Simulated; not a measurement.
One change: `C=C/C(Cl)=N/[SiH3]` becomes `C/C(Cl)=N\[SiH3]`.

PBE0-D4/def2-TZVP geometries, multiplicity 1. Each molecule was computed in one conformer, which needn't be the lowest.

```csv
property,`C=C/C(Cl)=N/[SiH3]`
zero-point energy (PBE0-D4/def2-TZVP) / kJ/mol,210.3
LUMO energy (ωB97M-V/def2-TZVPP) / eV,0.09
size of the dipole moment (B3LYP/def2-TZVPP) / D,1.52
HOMO–LUMO gap (PBE/def2-TZVPP) / eV,3.46
HOMO energy (PBE/def2-TZVPP) / eV,-6.39
HOMO–LUMO gap (ωB97M-V/def2-TZVPP) / eV,10.09
```

Problem. What does the change do to each property? (An estimate is asked.)

Solution. Computed: 
| property | `C/C(Cl)=N\[SiH3]` | shift |
| --- | --- | --- |
| zero-point energy (PBE0-D4/def2-TZVP) / kJ/mol | 196.3 | -14.0 |
| LUMO energy (ωB97M-V/def2-TZVPP) / eV | 1.29 | 1.20 |
| size of the dipole moment (B3LYP/def2-TZVPP) / D | 2.46 | 0.94 |
| HOMO–LUMO gap (PBE/def2-TZVPP) / eV | 4.34 | 0.88 |
| HOMO energy (PBE/def2-TZVPP) / eV | -6.27 | 0.12 |
| HOMO–LUMO gap (ωB97M-V/def2-TZVPP) / eV | 11.16 | 1.07 |

With PBE0 the HOMO rises by 0.13 eV and the LUMO rises by 1.11 eV, so the gap widens by about 0.98 eV. PBE moves the HOMO by 0.12 eV and ωB97M-V by 0.13 eV. The zero-point energy changes by -14.0 kJ/mol with -3 modes. Dipoles are sizes alone; their direction can turn.

Positive LUMOs are unbound, so they and the gaps depend on the basis.

B3LYP here is the variant with VWN-RPA as its local correlation; programs differ in this.

Wall-clock times of runs on species here (11 to 12 atoms): PBE0-D4/def2-TZVPP single point (2 runs), 3.2 to 4.7 s each; B97M-V/def2-TZVPP single point (2 runs), 10 to 14 s each; PBE0-D4/def2-TZVP relaxation (2 runs), 27 to 69 s each; PBE0-D4/def2-TZVP vibrational analysis (2 runs), 2.6 to 4.5 min each. They ran on 4 threads of Arm Neoverse V1 or Arm Neoverse V2. The hosts were shared, so the times are rough. The program was a development build.
